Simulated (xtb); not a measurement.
C5H11N2, charge -1, singlet, geometry from GFN2-xTB (a state made from the parent by changing its charge); xtb with GFN1-xTB with GBSA(water).

Input for xtb:
```
$ xtb mol.xyz --gfn 1 --chrg -1 --gbsa water --json

# file mol.xyz
18

C      2.43514295     0.88469439     0.24960164
C      1.25202252    -0.05707658     0.05223862
N      1.59908052    -1.26757258    -0.30472766
N      0.09127460     0.52595407     0.28490719
C     -1.10958479    -0.23665400     0.14122902
C     -2.20885540     0.42007346     0.98949263
C     -1.58345379    -0.30932002    -1.32776609
H      2.45538335     1.25168778     1.27588481
H      3.36009280     0.35321257     0.03469764
H      2.34458646     1.74425018    -0.41447242
H      0.78004090    -1.87455714    -0.42006049
H     -1.00531338    -1.29150821     0.49975368
H     -2.35369294     1.44633356     0.65881731
H     -1.90553040     0.43844084     2.03408503
H     -3.15238990    -0.12281531     0.90124306
H     -2.50955621    -0.88225716    -1.42190283
H     -1.74677290     0.69874870    -1.70597817
H     -0.81096246    -0.78050967    -1.93209930
```

The log (banner, timings and long lists left out):

```
   ID    Z sym.   atoms
    1    6 C      1, 2, 5-7
    2    7 N      3, 4
    3    1 H      8-18

           -------------------------------------------------
          |                Calculation Setup                |
           -------------------------------------------------

           -------------------------------------------------
          |                 G F N 1 - x T B                 |
           -------------------------------------------------

      * Solvation model:               GBSA
        Solvent                        water
        Parameter file                 internal GFN1-xTB/GBSA
        Dielectric constant                7.8500E+01
        Reference state                gsolv [1 M gas/solution]
        Free energy shift                  2.0755E-03 Eh       1.3024E+00 kcal/mol
        Temperature                        2.9815E+02 K
        Density                            9.9800E-01 kg/L
        Solvent mass                       1.8000E+01 g/mol
        Interaction kernel             Still
        Born radius scaling (c1)           1.5808E+00
        Born radii integrator          GBOBC
        Born offset                        1.3596E-02 a0       2.5692E-02 AA
        H-bond correction              true
        Ion screening                  false
        Surface tension                    1.0000E-05 Eh       1.5569E+01 dyn/cm
        Grid points                               230 per atom

          ...................................................
          :                      SETUP                      :
          :.................................................:
          :  # basis functions                  50          :
          :  # atomic orbitals                  50          :
          :  # shells                           36          :
          :  # electrons                        42          :
          :  # halogen bonds                     0          :
          :  max. iterations                   250          :
          :  Hamiltonian                  GFN1-xTB          :
          :  restarted?                      false          :
          :  GBSA solvation                   true          :
          :  PC potential                    false          :
          :  electronic temp.          300.0000000     K    :
          :  accuracy                    1.0000000          :
          :  -> integral cutoff          0.2500000E+02      :
[...]
         :: total energy             -23.191597105988 Eh    ::
[...]
    11H     0.15724  0.34517   0.843  0.000  0.000
    12H    -0.02214  0.04441   1.022  0.000  0.000
    13H     0.00973  0.06525   0.990  0.000  0.000
    14H     0.01130  0.06606   0.989  0.000  0.000
    15H     0.00986  0.06197   0.990  0.000  0.000
    16H     0.01092  0.06277   0.989  0.000  0.000
    17H     0.00864  0.06356   0.991  0.000  0.000
    18H     0.01901  0.07513   0.981  0.000  0.000

Wiberg/Mayer (AO) data.
largest (>0.10) Wiberg bond orders for each atom

 ---------------------------------------------------------------------------
     #   Z sym  total        # sym  WBO       # sym  WBO       # sym  WBO
 ---------------------------------------------------------------------------
     1   6 C    3.988 --     9 H    0.990     2 C    0.983    10 H    0.983
                             8 H    0.982
     2   6 C    3.961 --     3 N    1.503     4 N    1.428     1 C    0.983
     3   7 N    2.792 --     2 C    1.503    11 H    0.967     4 N    0.242
     4   7 N    2.811 --     2 C    1.428     5 C    1.013     3 N    0.242
     5   6 C    3.986 --     4 N    1.013     6 C    0.997     7 C    0.984
                            12 H    0.961
     6   6 C    3.995 --     5 C    0.997    15 H    0.989    13 H    0.988
                            14 H    0.987
     7   6 C    3.995 --    16 H    0.989    17 H    0.988    18 H    0.986
                             5 C    0.984
     8   1 H    1.018 --     1 C    0.982
     9   1 H    1.024 --     1 C    0.990
    10   1 H    1.019 --     1 C    0.983
    11   1 H    0.994 --     3 N    0.967
    12   1 H    1.011 --     5 C    0.961
    13   1 H    1.017 --     6 C    0.988
    14   1 H    1.019 --     6 C    0.987
    15   1 H    1.007 --     6 C    0.989
    16   1 H    1.007 --     7 C    0.989
    17   1 H    1.015 --     7 C    0.988
    18   1 H    1.013 --     7 C    0.986
 ---------------------------------------------------------------------------

Topologies differ in total number of bonds
Writing topology from bond orders to xtbtopo.mol

 dipole moment from electron density (au)
     X       Y       Z
  -2.1102   0.1043  -0.0777  total (Debye):    5.374

           -------------------------------------------------
          | TOTAL ENERGY              -23.191597105988 Eh   |
          | GRADIENT NORM               0.026194690952 Eh/α |
          | HOMO-LUMO GAP               4.334300548682 eV   |
           -------------------------------------------------

normal termination of xtb
```
